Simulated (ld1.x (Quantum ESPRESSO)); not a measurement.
**PBE RRKJ dataset for Rh (Z = 45), scalar-relativistic all-electron reference.**

```json
{"Element": "rhodium", "Generator": "ld1.x (Quantum ESPRESSO) 7.5", "Type": "norm-conserving RRKJ (Kleinman–Bylander form)", "Functional": "PBE", "Relativity": "scalar-relativistic", "Frozen core": "[Ar] 3d10", "Valence charge": "17", "Reference configuration": "4s2 4p6 4d8 5s1 5p0", "Partial waves": "4s (bound): rc 1.15 bohr; 4p (bound): rc 1.40 bohr; 4d (bound): rc 1.25 bohr; 4f channel at 0.15 Ry: rc 1.50 bohr", "Local potential": "the f channel", "Core correction": "none", "rho0": "0.001"}
```

Occupied shells without a wave of their own: 5s. They enter only through the test configuration that unscreens the potential.

All-electron outer shells of the reference configuration (PBE, scalar-relativistic, ld1.x):

```
shell  level (eV)  outermost node (bohr)  outermost maximum (bohr)
   3p     -482.86                   0.15                      0.34
   3d     -300.61                      –                      0.29
   4s      -82.49                   0.47                      0.88
   4p      -50.42                   0.47                      0.94
   4d       -5.94                   0.46                      1.14
   5s       -4.30                   1.19                      2.63
   5p       -0.85                   1.35                      3.93
```

(1) Does the generator finish with these settings?

Answers

(1) No. ld1.x (Quantum ESPRESSO) 7.5 stopped with "run_pseudo: Errors in PS-KS equation": the pseudo-atom solver did not find the valence states with the expected number of nodes, which is the usual sign of a ghost state. Before that it printed "Warning: n=2, l=0 expected 1 nodes, found 2".

Time and hardware: the run behind this lasted 0.95 s of wall time on one thread (processor not recorded).
